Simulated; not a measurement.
`N#CC[SeH]` + PH₃ → `P[SeH]` + `CC#N`  (ligand exchange at the Se–C bond)

Computed with an electronic-structure code on PBE0-D4/def2-TZVP structures; ΔE is electronic, products minus reactants. CCSD(T)/CBS is the MP2 limit (def2-TZVPP, def2-QZVPP) plus CCSD(T) − MP2 in def2-TZVPP, frozen cores. This one scheme is used for every species. DFT in def2-TZVPP. B3LYP here is the variant with VWN-RPA as its local correlation; programs differ in this. For Se outer-core shells are correlated without core-valence functions, which leaves a few kJ/mol of doubt a bond. Scalar relativity is left out up to krypton. Each species was taken in one conformer, which may not be the lowest.

| level | ΔE (kJ/mol) |
| --- | --- |
| r2SCAN-D4 | -85.7 |
| BHLYP-D4 | -84.5 |
| PBE0 | -86.7 |
| B3LYP | -83.6 |
| BHLYP | -85.1 |
| RPA@PBE/def2-TZVPP | -67.0 |
| HF/def2-SVP | -82.7 |
| HF/def2-QZVPP | -85.9 |

(1) What does CCSD(T)/CBS give? (Best estimate.)

Largest T1 diagnostic among the species: 0.013.

## Answers

(1) Computed: -81.1 kJ/mol. The listed levels differ from it by -4.6, -3.4, -5.6, -2.5, -4.0, 14.1, -1.6, -4.8 kJ/mol.

Leaving LDA and LC-ωPBE aside and taking each functional with its dispersion term where it has one, the values, not all of them listed here, spread over 8.3 kJ/mol, from r2SCAN0-D4 to BLYP-D4. In def2-TZVPP, CCSD(T) changes the Hartree–Fock value by +11.8 kJ/mol (the triples alone add +1.0 kJ/mol) and MP2 changes it by +9.9 kJ/mol.

CCSD(T)/CBS has its own doubt, a few kJ/mol and more with outer-core shells, so smaller differences from it don't rank the levels.

Wall times of runs on species here (4 to 7 atoms): CCSD(T)/def2-SVP single point (4 runs), 0.2 to 4.3 s each; LC-wPBE/def2-TZVPP single point (3 runs), 0.6 to 2.5 s each; CCSD(T)/def2-TZVPP single point (4 runs), 1 to 77 s each; PBE0-D4/def2-TZVP vibrational analysis (4 runs), 8.5 to 93 s each. They ran on 2 to 4 threads of various Arm Neoverse and Intel Xeon processors (where recorded). Some hosts were shared, and the program was a development build.
